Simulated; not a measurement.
Computed with an electronic-structure code on PBE0-D4/def2-TZVP structures; ΔE is electronic, products minus reactants. CCSD(T)/CBS adds triple-zeta CCSD(T) − MP2 to the extrapolated MP2 energy (def2 sets, frozen cores). This one scheme is used for every species. Functionals use def2-TZVPP. HSE06 is defined as in plane-wave codes. One conformer a species, not always the lowest.

Reaction (formal exchange of groups at a C–N bond): `NC(F)S` + `C[SiH3]` → `C[SiH2]C(F)S` + NH₃

(1) Is it downhill or uphill in electronic energy at CCSD(T)/CBS, and by how much? (Estimate.)

(2) What do these levels give: ωB97X-V, B2PLYP, r2SCAN0, HSE06, HF/CBS(def2), MP2/CBS(def2)? (Best estimate.)

Largest T1 diagnostic among the species: 0.012.

Results:

(1) The calculation gave: Downhill: ΔE = -35.9 kJ/mol.

(2) Computed: ωB97X-V -26.9, B2PLYP -26.9, r2SCAN0 -26.1, HSE06 -24.3, HF/CBS(def2) -13.0, MP2/CBS(def2) -39.2 kJ/mol.

Leaving LDA and LC-ωPBE aside and taking each functional with its dispersion term where it has one, the values, not all of them listed here, spread over 6.0 kJ/mol, from BLYP-D4 to CAM-B3LYP-D4. LDA lies +4.4 kJ/mol from PBE without D4. At CCSD(T), def2-SVP lies +26.6 kJ/mol from the extrapolated value and def2-TZVPP +5.1 kJ/mol. In def2-TZVPP, CCSD(T) changes the Hartree–Fock value by −18.4 kJ/mol (the triples alone add −2.0 kJ/mol) and MP2 changes it by −21.7 kJ/mol.

Wall-clock times of runs on species here (4 to 12 atoms): BLYP-D4/def2-TZVPP single point (4 runs), 0.46 to 3.1 s each; PBE0-D4/def2-TZVP vibrational analysis (4 runs), 7.5 s to 3.7 min each. They ran on 2 to 4 threads of AMD EPYC 7R13 or Arm Neoverse V2 (where recorded). Some hosts were shared, so the times are rough. The program was a development build.
